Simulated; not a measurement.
Spin states of [Zr(OH)3]+ ([OH][Zr+]([OH])[OH]). Each multiplicity (1, 3) was relaxed separately from this start (or a copy with other small noise):

```xyz
7

Zr     0.0029    -0.0504     0.0704
O      1.7233    -0.2195    -0.5528
H      2.5699    -0.2667    -0.9476
O     -0.5608    -0.8231     1.5991
H     -0.9885    -1.2069     2.3976
O     -1.1766     1.0005    -0.9604
H     -1.5701     1.5661    -1.6063
```

Charge 1. Energies are electronic, without zero-point terms. Only these multiplicities were tried. The multiplicity alone is fixed; the spatial state is the one that the search reached.

Problem. Give the order of the spin states from PBE0/def2-TZVP with def2 ECPs (unrestricted).

Solution. Singlet < triplet. The singlet lies lowest; the triplet follows 96.7 kcal/mol above it.

| state | ΔE (kcal/mol) | <S²> | point group | bonding | Hessian |
|---|---|---|---|---|---|
| singlet | 0.0 | 0.00 | C3v | same bonds, pyramidal, angles summing to 337° | minimum |
| triplet | 96.7 | 2.00 | Cs | same bonds, trigonal planar | minimum |

- singlet: distances Zr1–O2 1.868 Å, Zr1–O4 1.868 Å, Zr1–O6 1.868 Å; angles at Zr1 112, 112, 112°.
- triplet: distances Zr1–O2 1.870 Å, Zr1–O4 2.319 Å, Zr1–O6 1.869 Å; angles at Zr1 120, 120, 120°.

Spin–orbit coupling is left out, which matters for heavy atoms.
